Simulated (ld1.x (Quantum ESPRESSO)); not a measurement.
Plane-wave convergence, PAW potential for Cu

ld1.x (Quantum ESPRESSO) 7.5 input, shortened:

```
&input
   title='Cu', zed=29., rel=1, dft='PBESOL', iswitch=3,
   config='[Ar] 3d10 4s1 4p0'
 /
 &inputp
   pseudotype=3, lpaw=.true., tm=.true., lloc=-1, rcloc=1.50,
   nlcc=.true., new_core_ps=.true.,
   which_augfun='PSQ', rmatch_augfun_nc=.true.
 /
6
3S  1  0   2.00   0.00  0.95  1.00  0.0
4S  2  0   1.00   0.00  0.95  1.00  0.0
3P  2  1   6.00   0.00  1.10  1.40  0.0
4P  3  1   0.00   0.00  1.10  1.40  0.0
3D  3  2  10.00   0.00  1.55  1.70  0.0
3D  3  2   0.00   0.85  1.55  1.70  0.0
 &test
   configts(1)='3s2 3p6 3d10 4s1 4p0'
 /
```

The pseudo-atom Hamiltonian at the reference potential is diagonalised in spherical Bessel functions j_l(qr) that vanish at 20 bohr, with q² up to the cutoff. All-electron valence levels (Ry): 3s -8.4085, 4s -0.3387, 3p -5.2918, 4p -0.0467, 3d -0.3718.

**Question.** How do the lowest levels (Ry) of each channel move with the cutoff, and are there ghosts?

**Answer.**

```tsv
cutoff (Ry)	s #1	s #2	p #1	p #2	d #1	d #2	f #1	Σ f·Δε (mRy)
8	-6.2274	-0.2015	-3.6040	-0.0075	0.0604	0.1195	0.1125	18948.6
18	-7.9252	-0.2948	-5.0739	-0.0234	-0.3083	0.0657	0.1125	2953.5
35	-8.3615	-0.3293	-5.2858	-0.0309	-0.3708	0.0654	0.1125	150.3
50	-8.4057	-0.3364	-5.2910	-0.0387	-0.3715	0.0654	0.1125	15.7
80	-8.4081	-0.3385	-5.2917	-0.0463	-0.3718	0.0654	0.1125	2.1
120	-8.4085	-0.3387	-5.2918	-0.0466	-0.3718	0.0654	0.1125	0.2
400	-8.4086	-0.3387	-5.2918	-0.0466	-0.3718	0.0654	0.1125	0.0
```

Result: no extra level below or beside the all-electron valence levels (s, p, d, f tested); 10 mRy is reached at 60 Ry and 1 mRy at 100 Ry.

Test run stopped at test 6 of 7 (negative rho), 5 before it not solved.

Cost: the calculation behind this took 3.3 s (wall time) on one thread (processor not recorded).
